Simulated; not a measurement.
Values are calculated unless marked as measured or tabulated.
Problem. Species: Db. Configuration: [Rn] 5f14 6d3 7s2. Level of theory: scalar-relativistic Kohn-Sham, LDA (Slater exchange, Perdew-Wang correlation), spin-unpolarised, spherical densities, finite nucleus; Fermi nuclear charge, rms radius 5.96 fm (estimated from 0.836 A^(1/3) + 0.57 fm); hard spherical wall at 15 bohr (a radial shooting solver on a logarithmic mesh with Libxc functionals). Some entries of the table are withheld. Estimate them.

orbital,occ.,eigenvalue (eV),r(max) (bohr),<1/r> (bohr^-1)
1s,2,-161513.1,0.006220,159.5
2s,2,-31877.14,0.03883,37.70
2p,6,-24997.87,0.03477,28.72
3s,2,-8378.299,0.1112,13.65
3p,6,-6522.734,0.1176,11.19
3d,10,-5233.626,0.09688,10.19
4s,2,-2296.350,0.2464,(1)
4p,6,(2),0.2704,5.036
4d,10,-1202.901,0.2729,4.530
4f,14,-722.4199,0.2314,(3)
5s,2,-550.8935,0.4959,2.809
5p,6,-353.8285,0.5603,2.349
5d,10,-181.0960,0.6209,1.985
6s,2,-84.0456,1.021,1.208
6p,6,-37.1203,1.249,(4)
5f,14,-23.5489,0.7222,1.465
7s,2,-6.5583,(5),0.4037
6d,3,-3.1297,1.833,0.5161
7p,0,-1.2743,4.083,0.2453
7d,0,1.3076,(6),0.1385
6f,0,2.3339,9.927,0.1122

Solution. 
(1) 4s <1/r> (bohr^-1): 5.988
(2) 4p eigenvalue (eV): -1693.853
(3) 4f <1/r> (bohr^-1): 4.186
(4) 6p <1/r> (bohr^-1): 0.9191
(5) 7s r(max) (bohr): 2.626
(6) 7d r(max) (bohr): 8.936

The calculation behind this took 0.27 s of wall time on one thread (processor not recorded).
